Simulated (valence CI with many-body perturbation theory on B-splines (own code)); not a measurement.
**Rg IX: electric-dipole lines**

Level of theory: relativistic CI+MBPT: three valence electrons over a frozen Dirac-Fock core [Rn] 5f14, a basis of 9 s, 9 p, 10 d, 8 f, 5 g, 3 h, 1 i functions for each j, with the one-electron correlation potential Σ1, the two-electron term Σ2, the three-electron term Σ3, Breit, model QED; selected CI, second order for the rest, scaled by the run's own slope (own B-spline code, finite nucleus).

No measured levels were compared; by estimate terms of the open shell hold to 2 to 4 % of their energy, and close levels can change places; different configurations can be misplaced against each other by 1,000 to 8,000 cm⁻¹. Core correlation moves these levels by up to 16000 cm⁻¹, and in measured spectra 5 to 20 % of such shifts remained as error; rates that hang on mixing are uncertain with them. The list stops below the first excitations out of the core. The start configuration was taken from a lighter ion of the sequence.

Lines 1 to 50 of 203 in falling wavelength, among levels below 295860 cm⁻¹, chosen from the strongest by gf and those to the six lowest levels. Wavelengths and rates use the calculated energies, so an error of 2000 cm⁻¹ moves a line at 538.0 nm by 11 % and its rate by three times that or more. Electric multipoles are in the length gauge, E1 and E2 with the static RPA response of the core. Weak lines are less certain than strong ones. Lines between different terms over intervals too small for the method are left out, as are lines whose strength nearly cancels. The highest levels of a list are the least certain.

Levels are named by their leading jj configuration (3d3/2^4 stands for four electrons in 3d with j = 3/2), which in mixed levels can hold well under half, so a name can repeat and another be missing. Letters in brackets count levels of one name in rising energy.

```tsv
λ vac (nm)	Upper	Lower	A (s⁻¹)	S (a.u.) with core polarisation	S without
538.0	(6d5/2 7s^2) J=5/2	(6d3/2 6d5/2 7p1/2) J=3/2 [b]	7.56e+04	3.48e-02	5.08e-02
514.1	(6d5/2 7s^2) J=5/2	(6d3/2 6d5/2 7p1/2) J=7/2 [b]	2.05e+05	8.27e-02	1.20e-01
435.8	(6d5/2 7s^2) J=5/2	(6d3/2 6d5/2 7p1/2) J=5/2 [b]	2.31e+05	5.66e-02	8.21e-02
364.3	(6d3/2 7s^2) J=3/2	(6d3/2^2 7p1/2) J=3/2	7.73e+05	7.38e-02	1.07e-01
289.7	(6d5/2 7s^2) J=5/2	(6d3/2 6d5/2 7p1/2) J=5/2 [a]	2.59e+05	1.86e-02	2.72e-02
268.7	(6d3/2 7s^2) J=3/2	(6d3/2^2 7p1/2) J=5/2	3.66e+05	1.40e-02	2.04e-02
211.5	(6d3/2^2 7p1/2) J=5/2	(6d3/2 6d5/2 7s) J=3/2 [b]	9.19e+05	2.58e-02	3.64e-02
209.8	(6d3/2 6d5/2 7p1/2) J=5/2 [a]	(6d5/2^2 7s) J=3/2	6.86e+05	1.87e-02	2.66e-02
188.5	(6d3/2^2 7p1/2) J=5/2	(6d3/2 6d5/2 7s) J=5/2 [b]	2.44e+06	4.84e-02	6.77e-02
185.6	(6d3/2 6d5/2 7p1/2) J=7/2 [a]	(6d5/2^2 7s) J=7/2	1.88e+06	4.74e-02	6.65e-02
182.5	(6d3/2 6d5/2 7p1/2) J=5/2 [a]	(6d5/2^2 7s) J=7/2	2.73e+06	4.92e-02	6.88e-02
176.9	(6d3/2 6d5/2 7p1/2) J=7/2 [a]	(6d5/2^2 7s) J=5/2	7.32e+05	1.60e-02	2.26e-02
176.5	(6d3/2 6d5/2 7p1/2) J=1/2	(6d5/2^2 7s) J=3/2	7.15e+06	3.88e-02	5.49e-02
168.8	(6d3/2 6d5/2 7p1/2) J=5/2 [b]	(6d5/2^2 7s) J=3/2	2.66e+06	3.79e-02	5.30e-02
161.5	(6d3/2^2 7p1/2) J=5/2	(6d3/2 6d5/2 7s) J=5/2 [a]	5.22e+06	6.52e-02	9.14e-02
159.2	(6d3/2^2 7p1/2) J=3/2	(6d3/2 6d5/2 7s) J=5/2 [b]	5.53e+06	4.41e-02	6.15e-02
157.2	(6d3/2 6d5/2 7p1/2) J=3/2 [b]	(6d5/2^2 7s) J=3/2	2.54e+06	1.95e-02	2.69e-02
155.9	(6d3/2 6d5/2 7p1/2) J=3/2 [a]	(6d5/2^2 7s) J=5/2	3.15e+06	2.35e-02	3.31e-02
155.3	(6d3/2^2 7p1/2) J=1/2	(6d3/2 6d5/2 7s) J=1/2	1.97e+07	7.27e-02	1.02e-01
152.6	(6d3/2 6d5/2 7p1/2) J=9/2	(6d5/2^2 7s) J=7/2	2.57e+06	4.52e-02	6.34e-02
144.9	(6d3/2 6d5/2 7p1/2) J=5/2 [b]	(6d5/2^2 7s) J=5/2	1.44e+06	1.30e-02	1.79e-02
143.1	(6d3/2 6d5/2 7p1/2) J=7/2 [b]	(6d5/2^2 7s) J=7/2	2.08e+06	2.41e-02	3.34e-02
139.5	(6d3/2^2 7p1/2) J=3/2	(6d3/2 6d5/2 7s) J=5/2 [a]	1.01e+07	5.42e-02	7.57e-02
136.3	(6d3/2 6d5/2 7p1/2) J=3/2 [b]	(6d5/2^2 7s) J=5/2	1.69e+06	8.42e-03	1.20e-02
132.8	(6d3/2 6d5/2 7p1/2) J=9/2	(6d5/2^2 7s) J=9/2	9.36e+06	1.08e-01	1.54e-01
125.6	(6d3/2 6d5/2 7p1/2) J=7/2 [b]	(6d5/2^2 7s) J=9/2	3.11e+06	2.43e-02	3.36e-02
118.7	(6d3/2 6d5/2 7p1/2) J=7/2 [a]	(6d3/2 6d5/2 7s) J=7/2 [b]	8.46e+05	5.59e-03	7.74e-03
117.4	(6d3/2 6d5/2 7p1/2) J=5/2 [a]	(6d3/2 6d5/2 7s) J=7/2 [b]	2.82e+07	1.35e-01	1.91e-01
116.9	(6d3/2 6d5/2 7p1/2) J=5/2 [a]	(6d3/2 6d5/2 7s) J=3/2 [b]	6.16e+07	2.91e-01	4.16e-01
116.3	(6d3/2 6d5/2 7p1/2) J=3/2 [a]	(6d3/2 6d5/2 7s) J=1/2	7.86e+07	2.44e-01	3.48e-01
114.0	(6d3/2^2 7p1/2) J=3/2	(6d3/2^2 7s) J=1/2	3.24e+06	9.47e-03	1.40e-02
113.3	(6d3/2 6d5/2 7p1/2) J=1/2	(6d3/2 6d5/2 7s) J=1/2	1.29e+08	1.86e-01	2.65e-01
110.6	(6d3/2 6d5/2 7p1/2) J=7/2 [a]	(6d3/2 6d5/2 7s) J=5/2 [b]	1.67e+08	8.94e-01	1.27e+00
109.5	(6d3/2 6d5/2 7p1/2) J=5/2 [a]	(6d3/2 6d5/2 7s) J=5/2 [b]	4.92e+06	1.91e-02	2.62e-02
108.7	(6d3/2 6d5/2 7p1/2) J=7/2 [a]	(6d3/2 6d5/2 7s) J=9/2	2.94e+07	1.49e-01	2.15e-01
108.4	(6d3/2 6d5/2 7p1/2) J=3/2 [a]	(6d3/2 6d5/2 7s) J=3/2 [b]	3.49e+07	8.77e-02	1.24e-01
106.2	(6d3/2^2 7p1/2) J=5/2	(6d3/2^2 7s) J=5/2	5.11e+08	1.81e+00	2.58e+00
105.8	(6d3/2 6d5/2 7p1/2) J=1/2	(6d3/2 6d5/2 7s) J=3/2 [b]	3.45e+08	4.03e-01	5.76e-01
105.0	(6d3/2 6d5/2 7p1/2) J=3/2 [b]	(6d3/2 6d5/2 7s) J=1/2	3.33e+08	7.62e-01	1.08e+00
104.6	(6d3/2 6d5/2 7p1/2) J=5/2 [a]	(6d3/2 6d5/2 7s) J=3/2 [a]	2.27e+07	7.68e-02	1.09e-01
104.3	(6d3/2 6d5/2 7p1/2) J=9/2	(6d3/2 6d5/2 7s) J=7/2 [b]	6.28e+08	3.52e+00	4.99e+00
103.6	(6d5/2^2 7p1/2) J=7/2	(6d5/2^2 7s) J=7/2	3.64e+08	1.60e+00	2.28e+00
102.9	(6d3/2 6d5/2 7p1/2) J=5/2 [b]	(6d3/2 6d5/2 7s) J=3/2 [b]	3.43e+08	1.11e+00	1.57e+00
102.6	(6d3/2^2 7p1/2) J=5/2	(6d5/2^3) J=3/2	5.57e+07	1.78e-01	2.53e-01
102.0	(6d3/2 6d5/2 7p1/2) J=3/2 [a]	(6d3/2 6d5/2 7s) J=5/2 [b]	5.98e+08	1.25e+00	1.79e+00
100.8	(6d5/2^2 7p1/2) J=9/2	(6d5/2^2 7s) J=7/2	7.14e+08	3.61e+00	5.12e+00
100.8	(6d5/2^2 7p1/2) J=7/2	(6d5/2^2 7s) J=5/2	5.15e+06	2.08e-02	3.00e-02
100.7	(6d3/2 6d5/2 7p1/2) J=7/2 [a]	(6d3/2 6d5/2 7s) J=5/2 [a]	4.57e+08	1.85e+00	2.63e+00
99.81	(6d3/2 6d5/2 7p1/2) J=5/2 [a]	(6d3/2 6d5/2 7s) J=5/2 [a]	4.23e+08	1.25e+00	1.78e+00
99.76	(6d3/2 6d5/2 7p1/2) J=7/2 [b]	(6d3/2 6d5/2 7s) J=7/2 [b]	4.90e+08	1.92e+00	2.74e+00
```

The run behind this needed 2.9 min of wall time on one thread of Intel Xeon at 2.3 GHz. The host was shared with other jobs.
